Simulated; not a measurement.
A first, cheap relaxation of CH₅ClFNOSi, SMILES `CN[Si](O)(F)Cl`.

```yaml
crystal:
  periodic: [false, false, false]
  atoms:
    - {symbol: C, position_ang: [-1.454800, -0.308800, -0.134400]}
    - {symbol: N, position_ang: [-0.305100, 0.470500, -0.498000]}
    - {symbol: Si, position_ang: [1.149400, 0.330500, 0.276300]}
    - {symbol: O, position_ang: [1.741000, -1.208100, 0.034800]}
    - {symbol: F, position_ang: [2.207200, 1.324600, -0.422400]}
    - {symbol: Cl, position_ang: [1.029300, 0.670200, 2.283600]}
    - {symbol: H, position_ang: [-1.315400, -1.344200, -0.194600]}
    - {symbol: H, position_ang: [-1.820400, 0.009100, 0.851200]}
    - {symbol: H, position_ang: [-2.297900, -0.003100, -0.812500]}
    - {symbol: H, position_ang: [-0.518800, 1.467100, -0.487500]}
    - {symbol: H, position_ang: [1.651000, -1.464800, -0.875800]}
basis:
  gaussian: {orbitals: def2-SVP}
hamiltonian: {xc: pbe, dispersion: d4}
relax: {f_tol: 0.03, max_steps: 200}
```

```sh
$ dft run in.yaml --threads 4 --pin off --events-out ev --progress --plain --max-ram 10444MiB
```

Shortened log:

```
Functional definition: PBE
mean field -27747.95658100 eV, -1019.7185961111 hartree, gradient 5.2e-5 eV, S^2 0.000000; 0 other end points of the search recorded, 0 dependent functions left out
relax step   1: F+E_penalty+E_count = -27748.24003214 eV  Δ(F+E_penalty+E_count) = +0.000e0 eV  max|allowed force component| = 2.887e0 eV/Å  Δτ_max = 0.0000 Å  (29 SCF iters, accepted)
mean field -27748.29688316 eV, -1019.7311019850 hartree, gradient 1.6e-5 eV, S^2 0.000000; 0 other end points of the search recorded, 0 dependent functions left out
relax step   2: F+E_penalty+E_count = -27748.57760381 eV  Δ(F+E_penalty+E_count) = -3.376e-1 eV  max|allowed force component| = 9.942e-1 eV/Å  Δτ_max = 0.1004 Å  (30 SCF iters, accepted)
mean field -27748.37147444 eV, -1019.7338431639 hartree, gradient 1.7e-5 eV, S^2 0.000000; 0 other end points of the search recorded, 0 dependent functions left out
relax step   3: F+E_penalty+E_count = -27748.65090184 eV  Δ(F+E_penalty+E_count) = -7.330e-2 eV  max|allowed force component| = 4.261e-1 eV/Å  Δτ_max = 0.0815 Å  (30 SCF iters, accepted)
mean field -27748.38341810 eV, -1019.7342820854 hartree, gradient 1.7e-5 eV, S^2 0.000000; 0 other end points of the search recorded, 0 dependent functions left out
relax step   4: F+E_penalty+E_count = -27748.66247022 eV  Δ(F+E_penalty+E_count) = -1.157e-2 eV  max|allowed force component| = 2.152e-1 eV/Å  Δτ_max = 0.0526 Å  (30 SCF iters, accepted)
mean field -27748.39003344 eV, -1019.7345251946 hartree, gradient 1.7e-5 eV, S^2 0.000000; 0 other end points of the search recorded, 0 dependent functions left out
relax step   5: F+E_penalty+E_count = -27748.66923200 eV  Δ(F+E_penalty+E_count) = -6.762e-3 eV  max|allowed force component| = 1.008e-1 eV/Å  Δτ_max = 0.0723 Å  (30 SCF iters, accepted)
mean field -27748.38984204 eV, -1019.7345181609 hartree, gradient 1.6e-5 eV, S^2 0.000000; 0 other end points of the search recorded, 0 dependent functions left out
relax step   6: F+E_penalty+E_count = -27748.66906222 eV  Δ(F+E_penalty+E_count) = +1.698e-4 eV  max|allowed force component| = 1.822e-1 eV/Å  Δτ_max = 0.0693 Å  (30 SCF iters, rejected (line search))
mean field -27748.39241055 eV, -1019.7346125518 hartree, gradient 1.6e-5 eV, S^2 0.000000; 0 other end points of the search recorded, 0 dependent functions left out
relax step   7: F+E_penalty+E_count = -27748.67158339 eV  Δ(F+E_penalty+E_count) = -2.351e-3 eV  max|allowed force component| = 1.684e-2 eV/Å  Δτ_max = 0.0338 Å  (31 SCF iters, accepted)
mean field -27748.39367807 eV, -1019.7346591322 hartree, gradient 1.6e-5 eV, S^2 0.000000; 0 other end points of the search recorded, 0 dependent functions left out
relax step   8: F+E_penalty+E_count = -27748.67272947 eV  Δ(F+E_penalty+E_count) = -1.146e-3 eV  max|allowed force component| = 3.309e-2 eV/Å  Δτ_max = 0.0549 Å  (30 SCF iters, accepted)
mean field -27748.39428685 eV, -1019.7346815046 hartree, gradient 1.6e-5 eV, S^2 0.000000; 0 other end points of the search recorded, 0 dependent functions left out
relax step   9: F+E_penalty+E_count = -27748.67304375 eV  Δ(F+E_penalty+E_count) = -3.143e-4 eV  max|allowed force component| = 2.754e-2 eV/Å  Δτ_max = 0.0393 Å  (30 SCF iters, accepted)
mean field -27748.39428685 eV, -1019.7346815046 hartree, gradient 2.1e-5 eV, S^2 0.000000; 1 other end points of the search recorded, 0 dependent functions left out
Total energy: -27748.67307637 eV, -1019.7449268304 hartree
Atom 0 at    -1.526953    -0.229931    -0.118327 Å, force    -0.025797    -0.010685     0.010343 eV/Å
Atom 1 at    -0.349137     0.577284    -0.407087 Å, force     0.002913    -0.011263     0.002273 eV/Å
Atom 2 at     1.189490     0.295614     0.294449 Å, force     0.008957     0.018891    -0.005213 eV/Å
Atom 3 at     1.732160    -1.242576    -0.003049 Å, force     0.001413    -0.011680     0.012068 eV/Å
Atom 4 at     2.166590     1.436431    -0.336921 Å, force     0.001809     0.001359    -0.011171 eV/Å
Atom 5 at     1.296367     0.481661     2.347673 Å, force    -0.010922    -0.006212    -0.004182 eV/Å
Atom 6 at    -1.218046    -1.279836     0.065952 Å, force    -0.009396     0.026362    -0.006291 eV/Å
Atom 7 at    -2.096355     0.109384     0.779107 Å, force     0.011426    -0.013410    -0.027538 eV/Å
Atom 8 at    -2.226155    -0.242851    -0.982570 Å, force     0.022557    -0.002325     0.024737 eV/Å
Atom 9 at    -0.553751     1.542290    -0.680449 Å, force     0.003339     0.002310     0.008626 eV/Å
Atom 10 at     1.651290    -1.504471    -0.938078 Å, force    -0.006300     0.006655    -0.003653 eV/Å
Dipole moment:    -0.508728    -0.090134    -0.446776 e Å
```

Hardware: 4 threads of an Arm Neoverse V2 on a shared host. Wall time 14 s, peak host memory 0.22 GiB.
